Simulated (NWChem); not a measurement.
System: GaH4OF; SMILES of its parts O.[F][GaH2]

```xyz
7

Ga     0.4098    -0.2996     0.0278
H      0.9681    -0.6975     1.4382
H      1.0980    -0.3521    -1.3895
F     -1.4043    -0.3682    -0.0728
O     -0.1179     1.7996     0.1838
H     -1.0476     1.4731     0.1269
H      0.0556     2.2554    -0.6576
```
Atoms are numbered in this order, from 1.

All runs: NWChem. Coordinates come from a B3LYP/6-31G* (spherical d) optimisation. Level: PBE0/def2-SVPD; rows give the wavelength of the field.

| field | isotropic polarisability (bohr³) | anisotropy (bohr³) |
|---|---|---|
| static | 38.6 | 5.2 |
| 1065 nm | 39.0 | 5.3 |
| 589 nm | 39.9 | 5.6 |
| 400 nm | 41.6 | 6.3 |
